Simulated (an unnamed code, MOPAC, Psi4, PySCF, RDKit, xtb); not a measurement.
Complex: GeH4 (SMILES [GeH4]) (first 5 atoms) with CH4S (SMILES CS); geometry from B3LYP-D3(BJ)/def2-TZVP, rigid monomers moved along the line of their centres of mass till Ge1···S7 is 4.30 Å.
(charge 0, multiplicity 1):
```xyz
11

Ge     0.000     0.134     0.162
H     -1.524     0.285     0.226
H      0.418    -1.236     0.716
H      0.681     1.245     0.973
H      0.460     0.232    -1.305
C      1.033    -0.360     4.549
S     -0.778    -0.287     4.366
H      1.503    -0.759     3.652
H      1.364     0.668     4.690
H      1.318    -0.945     5.420
H     -0.979    -1.602     4.180
```

```csv
level,interaction energy (meV),"minus MP2/CBS(def2-SVPD, def2-TZVPPD) + ΔCCSD(T)/def2-SVPD",cost
UFF,-47.6,10.2,-
GFN-FF,-37.6,20.2,-
AM1,-5.0,52.9,-
PM3,22.5,80.4,-
PM6,-14.4,43.4,-
PM7,-42.9,14.9,-
GFN1-xTB,-311.1,-253.2,-
GFN2-xTB,-69.7,-11.8,-
HF/STO-3G (no counterpoise),-3.4,54.4,-
HF/3-21G (no counterpoise),-55.6,2.2,-
HF/6-31G*,-1.8,56.1,-
HF/6-31G* (no counterpoise),-10.5,47.4,-
HF/def2-SVPD,-6.4,51.5,-
PBE/def2-TZVPPD,-30.4,27.5,×1
PBE-D3(BJ)/def2-TZVPPD,-71.1,-13.2,×1
PBE-D4/def2-TZVPPD,-72.5,-14.7,×1
BP86/6-31G* (no counterpoise),4.8,62.7,-
r2SCAN/def2-TZVPPD,-39.8,18.1,×2
r2SCAN-D4/def2-TZVPPD,-57.3,0.6,×2
B3LYP/3-21G (no counterpoise),-58.2,-0.4,-
B3LYP/6-31G* (no counterpoise),-9.3,48.6,-
B3LYP/LANL2DZ (no counterpoise),-12.1,45.8,-
B3LYP/def2-TZVPPD,-1.6,56.3,×2
B3LYP-D3(BJ)/def2-TZVPPD,-67.1,-9.3,×2
B3LYP-D4/def2-TZVPPD,-64.2,-6.3,×2
PBE0/def2-TZVPPD,-27.6,30.2,×2
PBE0-D4/def2-TZVPPD,-68.9,-11.1,×2
M06-2X/6-31G* (no counterpoise),-63.9,-6.0,-
wB97X-V/def2-TZVPPD,-62.6,-4.7,×3
wB97M-V/def2-TZVPPD,-61.2,-3.4,×4
MP2/6-31G*,-21.8,36.1,-
MP2/6-31G* (no counterpoise),-43.7,14.1,-
MP2/def2-SVPD,-54.6,3.3,-
MP2/def2-TZVPPD,-57.6,0.3,×0.9
"MP2/CBS(def2-SVPD, def2-TZVPPD)",-59.3,-1.4,-
SCS-MP2/def2-SVPD,-43.4,14.5,-
CCSD/def2-SVPD,-46.7,11.2,-
CCSD(T)/def2-SVPD,-53.1,4.7,×5
"MP2/CBS(def2-SVPD, def2-TZVPPD) + ΔCCSD(T)/def2-SVPD",-57.9,0.0,×6
SAPT0/aug-cc-pVDZ,-62.5,-4.7,-
```

 The comparison column counts from a level with limits of its own.

The rows run from -311.1 (GFN1-xTB) to 22.5 meV (PM3). From def2-SVPD to def2-TZVPPD MP2 changes by -3.0. The dispersion term adds -40.7 in PBE-D3(BJ), -42.1 in PBE-D4, -17.5 in r2SCAN-D4. The 6 functionals in def2-TZVPPD without D3 or D4 span 61.0, from wB97X-V to B3LYP.

Interaction energies are E(AB) − E(A) − E(B) at the monomers' geometry in the complex; basis-set methods are counterpoise corrected. Rows marked so take none. RDKit's UFF carries no charges.

Cores are frozen in the correlated methods. Filled d and f shells under p-block atoms count as core. CBS: X⁻³ extrapolation of the correlation energy, Hartree–Fock from the larger set. Rows in 3-21G, 6-31G*, LANL2DZ, STO-3G carry no dispersion term and start afresh at each structure (6-31G* with six Cartesian d functions); the Pople sets are all-electron and without relativity. MP2/6-31G* freezes PySCF's default core, which leaves 3d correlated. LANL2DZ brings its own core potentials from Na on. The state reached by AM1, PM3, PM6, PM7 isn't checked; PM7 holds dispersion and hydrogen-bond terms.

Run with the unnamed code with Gaussian orbitals; MOPAC for AM1, PM3, PM6, PM7 (differences of heats of formation); Psi4 for SAPT; PySCF for 3-21G rows, 6-31G* rows, LANL2DZ rows, STO-3G rows, the dispersion terms; RDKit for the force fields; xtb for the GFN methods. Each number belongs to the level named beside it.

Costs are rough ratios of core time to PBE/def2-TZVPPD (about 16 s over the structures, on one shared machine); a dash marks a level with no comparable run of its own.
